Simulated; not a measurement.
Consider the redistribution: `CO[SiH](N)Cl` + `N#CC[SeH]` → `CO[SiH](Cl)C#N` + `NC[SeH]`.

Program: an electronic-structure code. Geometries: PBE0-D4/def2-TZVP. ΔE: electronic, gas phase. CBS: MP2 limit from def2 TZ/QZ plus the TZ coupled-cluster correction, frozen cores. DFT in def2-TZVPP. HSE06 is defined as in plane-wave codes. For Se outer-core shells are correlated without core-valence functions, which leaves a few kJ/mol of doubt a bond. Scalar relativity is left out up to krypton. One conformer a species, not always the lowest.

```
             level  ΔE (kcal/mol)
        r2SCANh-D4           21.7
          HSE06-D4           21.1
           ωB97M-V           21.0
            B2PLYP           20.8
            revPBE           19.4
         CAM-B3LYP           21.6
CCSD(T)/def2-TZVPP           20.1
SCS-MP2/def2-QZVPP           20.3
```

Q: What does CCSD(T)/CBS give? (An estimate is asked.)

A: Computed: +20.2 kcal/mol. The listed levels differ from it by 1.5, 0.9, 0.8, 0.6, -0.8, 1.4, -0.1, 0.1 kcal/mol.

Largest T1 diagnostic among the species: 0.012.

At CCSD(T), def2-SVP lies −2.5 kcal/mol from the extrapolated value and def2-TZVPP −0.1 kcal/mol. Leaving LDA and LC-ωPBE aside and taking each functional with its dispersion term where it has one, the values, not all of them listed here, spread over 2.4 kcal/mol, from revPBE-D4 to r2SCAN0-D4. LDA lies +2.2 kcal/mol from PBE without D4. From BLYP to BHLYP (50 % exact exchange), in def2-TZVPP and without D4, ΔE moves by +2.0 kcal/mol.

CCSD(T)/CBS has its own doubt, a few kJ/mol and more with outer-core shells, so smaller differences from it don't rank the levels.

Wall-clock times of runs on species here (7 to 11 atoms): revPBE-D4/def2-TZVPP single point (4 runs), 2 to 2.4 s each; CCSD(T)/def2-SVP single point (4 runs), 4.3 to 7.5 s each; wB97M-V/def2-TZVPP single point (4 runs), 11 to 14 s each; PBE0-D4/def2-TZVP vibrational analysis (4 runs), 93 s to 3 min each. They ran on 2 to 4 threads of Arm Neoverse V1 or Arm Neoverse V2. The hosts were shared, and the program was a development build.
